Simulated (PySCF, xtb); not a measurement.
C4H7NO, SMILES C(/N=C/CO)=C.

xtb with GFN2-xTB at its own geometry gives an orbital gap of 2.94 eV and a dipole moment of 1.41 D.

Geometry: ωB97X-D3(BJ)/def2-SVP. The structure was generated by enumeration; whether it is a known compound was not checked. The values are those of a single conformer.

Problem. What does PySCF with HF/def2-TZVP give? (Estimate from the structure and the level; the computed values follow.)

Solution. gap 12.01 eV (levels -9.34 and 2.67 eV), dipole 0.99 D.
